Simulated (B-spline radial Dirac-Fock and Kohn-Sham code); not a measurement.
**How the binding energies of Es⁸⁹⁺ add up**

System: the Es⁸⁹⁺ ion in the configuration [He] 2s2 2p6; nuclear rms radius 5.8505 fm (A = 252).

These are calculated numbers from a radial B-spline solver; the model is Dirac-Fock energy differences between relaxed states, corrected for Breit and QED terms. Correlation and solid-state effects are left out. Energies are counted from the vacuum level.

All terms are in eV, carry their sign (relaxation lowers the binding energy) and add up to the binding energy; ⟨r⟩ is the mean radius of the orbital in the initial state.

| subshell | −ε (Koopmans) | relaxation | Gaunt | retardation | self-energy | vacuum polarisation | binding energy | ⟨r⟩ (bohr) |
| --- | --- | --- | --- | --- | --- | --- | --- | --- |
| K | 149356.8 | -30.70 | -644.02 | 55.32 | -466.58 | 130.41 | ? | 0.012 |
| L1 | 36253.8 | -3.50 | -78.08 | 5.14 | -83.61 | 22.75 | 36116.5 | 0.050 |
| L2 | 35482.6 | -6.19 | -135.43 | 9.90 | -12.29 | 3.83 | 35342.4 | 0.040 |
| L3 | 29750.3 | -3.14 | -77.24 | 19.81 | -9.42 | -0.32 | 29679.9 | 0.050 |

**Question.** Which binding energy belongs in the row of K?

**Answer.** 148401.2 eV, the sum of the terms in that row (to rounding).

For the deepest level, K (1s), the Breit terms make up -0.397 % of the binding energy, QED -0.227 % and orbital relaxation -0.021 %.

Going to the tabulated ground configuration of the next ion removes an electron from L3 (2p3/2), computed at 29679.9 eV. NIST lists 29700 ± 300 eV as the ionisation energy of this species (theoretical), +20.06 eV from the computed value, within the stated uncertainty.
